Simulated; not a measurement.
A set of 12 reactions (ligand exchange), with CCSD(T)/CBS values in kJ/mol:

```tsv
reaction	ΔE
`C[B]([AlH2])[GeH3]` + `C[SeH]` → `C[Se][GeH3]` + `C[BH][AlH2]`	-51.8
`[CH3][Ge]([F])([F])[AlH2]` + `C[SiH](N)Cl` → `C[SiH](Cl)[NH][AlH2]` + `[CH3][GeH]([F])[F]`	-85.5
`C=C[SiH2][SiH2]F` + H₂S → `F[SiH2][SiH2]S` + `C=C`	-55.8
`[OH][SnH2][CH2][SiH3]` + H₂S → `[OH][SnH2][SH]` + `C[SiH3]`	-72.7
`[F][Ga]([F])[SiH3]` + `N[SiH](N)N` → `N[SiH](N)N[SiH3]` + `[F][GaH][F]`	-24.1
`[BH2][GeH2][SiH2][SiH3]` + `O=C[SeH]` → `B[Se]C=O` + `[SiH3][SiH2][GeH3]`	-98.1
`O[SiH2][BH][GeH3]` + `C[NH][InH2]` → `C[N]([GeH3])[InH2]` + `B[SiH2]O`	-8.0
`[OH][Ge]([OH])([SiH3])[Cl]` + `CC(N)O` → `CC(O)N[SiH3]` + `[OH][GeH]([OH])[Cl]`	-23.1
`N[SiH2]CCl` + `N=C(F)S` → `N=C(F)S[SiH2]N` + `CCl`	-70.3
`CC(=O)O[SiH3]` + `[CH3][AlH][SiH2]S` → `[CH3][AlH][SiH2]S[SiH3]` + `CC(=O)O`	-0.4
`BO[SiH2]B` + `COCN` → `BNCOC` + `B[SiH2]O`	-3.7
`N[SiH2]CCl` + HBr → `ClC[SiH2]Br` + NH₃	-44.5
```

Computed with an electronic-structure code on PBE0-D4/def2-TZVP structures; ΔE is electronic, products minus reactants. CCSD(T)/CBS adds triple-zeta CCSD(T) − MP2 to the extrapolated MP2 energy (def2 sets, frozen cores). This one scheme is used for every species. Functionals use def2-TZVPP. B3LYP here is the variant with VWN-RPA as its local correlation; programs differ in this. Elements past krypton have def2 core potentials. For Br, Ga, Ge, In, Se, Sn outer-core shells are correlated without core-valence functions, which leaves a few kJ/mol of doubt a bond. Scalar relativity is left out up to krypton. One conformer a species, not always the lowest. Close contacts that the SMILES don't draw, and that count in the energies: H···Al 1.98 Å in `[CH3][AlH][SiH2]S[SiH3]`.

(1) Give the mean, mean absolute and largest difference (level minus CCSD(T)/CBS, kJ/mol) for: PBE-D4, r2SCAN-D4, PBE0-D4, ωB97X-V, ωB97M-V, PBE, PBE0, B3LYP, HF/def2-TZVPP, CCSD/def2-TZVPP, CCSD(T)/def2-TZVPP, SCS-MP2/def2-QZVPP, HF/CBS(def2), MP2/CBS(def2). (Best estimate.)

The largest T1 diagnostic in the set is 0.016, for `C[NH][InH2]` (customary mark 0.02).

CCSD(T)/CBS is a level of theory with its own doubt, and the functionals carry their triple-zeta basis error, so these figures describe this set and don't rank the functionals.

Answers

(1) Computed: 
```tsv
level	mean	mean absolute	largest
PBE-D4	3.2	9.2	-20.8
r2SCAN-D4	-0.2	3.9	10.7
PBE0-D4	1.0	6.4	-17.1
ωB97X-V	0.3	2.2	-4.9
ωB97M-V	-0.7	2.1	-4.4
PBE	4.2	9.6	20.5
PBE0	1.8	6.7	16.1
B3LYP	3.1	6.1	15.8
HF/def2-TZVPP	-1.6	11.2	39.1
CCSD/def2-TZVPP	0.9	3.2	9.6
CCSD(T)/def2-TZVPP	0.3	2.5	5.0
SCS-MP2/def2-QZVPP	-3.5	5.2	-11.2
HF/CBS(def2)	-1.8	12.0	41.1
MP2/CBS(def2)	-4.7	4.7	-8.7
```

Wall-clock times of runs on species here (2 to 14 atoms): PBE-D4/def2-TZVPP single point (45 runs), 0.2 to 3.9 s each on 2 to 4 threads, plus one NVIDIA H100 GPU for one of the runs; B97M-V/def2-TZVPP single point (35 runs), 0.55 to 15 s each on 2 to 4 threads, plus one NVIDIA H100 GPU for one of the runs; PBE0-D4/def2-TZVP relaxation (45 runs), 0.6 s to 2.5 min each on 2 to 4 threads, plus one NVIDIA H100 GPU for 2 of the runs; PBE0-D4/def2-TZVP vibrational analysis (35 runs), 2.9 s to 6.3 min each on 2 to 4 threads, plus one NVIDIA H100 GPU for 2 of the runs. They ran on various AMD EPYC, Arm Neoverse and Intel Xeon processors (where recorded). Some hosts and some GPUs were shared, and the program was a development build.
